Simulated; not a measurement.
Reaction (cleavage of the Si–Si bond): `C[SiH](C)[SiH2]F` + `CN[SiH2]F` → `CN([SiH2]F)[SiH2]F` + `C[SiH2]C`

Computed with an electronic-structure code on PBE0-D4/def2-TZVP structures; ΔE is electronic, products minus reactants. CBS: MP2 limit from def2 TZ/QZ plus the TZ coupled-cluster correction, frozen cores. DFT in def2-TZVPP. B3LYP here is the variant with VWN-RPA as its local correlation; programs differ in this. Each species was taken in one conformer, which may not be the lowest.

```json
{"level": "r2SCAN-D4", "ΔE (kJ/mol)": "-77.6", "difference from CCSD(T)/CBS": "7.1"}
{"level": "PBE0-D4", "ΔE (kJ/mol)": "-68.6", "difference from CCSD(T)/CBS": "16.1"}
{"level": "B3LYP-D4", "ΔE (kJ/mol)": "-78.6", "difference from CCSD(T)/CBS": "6.1"}
{"level": "r2SCAN", "ΔE (kJ/mol)": "-77.3", "difference from CCSD(T)/CBS": "7.4"}
{"level": "PBE0", "ΔE (kJ/mol)": "-67.0", "difference from CCSD(T)/CBS": "17.7"}
{"level": "HF/def2-TZVPP", "ΔE (kJ/mol)": "-90.7", "difference from CCSD(T)/CBS": "-6.0"}
{"level": "MP2/def2-TZVPP", "ΔE (kJ/mol)": "-94.0", "difference from CCSD(T)/CBS": "-9.3"}
{"level": "SCS-MP2/def2-TZVPP", "ΔE (kJ/mol)": "-93.3", "difference from CCSD(T)/CBS": "-8.6"}
{"level": "CCSD(T)/def2-TZVPP", "ΔE (kJ/mol)": "-86.7", "difference from CCSD(T)/CBS": "-2.0"}
{"level": "SCS-MP2/def2-QZVPP", "ΔE (kJ/mol)": "-92.6", "difference from CCSD(T)/CBS": "-7.9"}
{"level": "CCSD(T)/CBS", "ΔE (kJ/mol)": "-84.7", "difference from CCSD(T)/CBS": "0"}
```

Largest T1 diagnostic among the species: 0.012.

The D4 term adds −3.6 kJ/mol with B3LYP and −1.7 kJ/mol with PBE0; it sums over pairs of atoms, weighted by their polarisabilities, and B3LYP, whose exchange is more repulsive, gets the larger term. From PBE to PBE0 (25 % exact exchange), in def2-TZVPP and without D4, ΔE moves by −6.7 kJ/mol.

CCSD(T)/CBS has its own doubt, a few kJ/mol and more with outer-core shells, so smaller differences from it don't rank the levels.

Wall times of runs on species here (10 to 14 atoms): PBE0-D4/def2-TZVPP single point (4 runs), 2.4 to 11 s each on 2 to 4 threads, plus one NVIDIA H100 GPU for one of the runs; PBE0-D4/def2-TZVP vibrational analysis (3 runs), 87 s to 6.3 min each on 2 to 4 threads. They ran on AMD EPYC 7R13 or Arm Neoverse N1 (where recorded). Some hosts and some GPUs were shared, and the program was a development build.
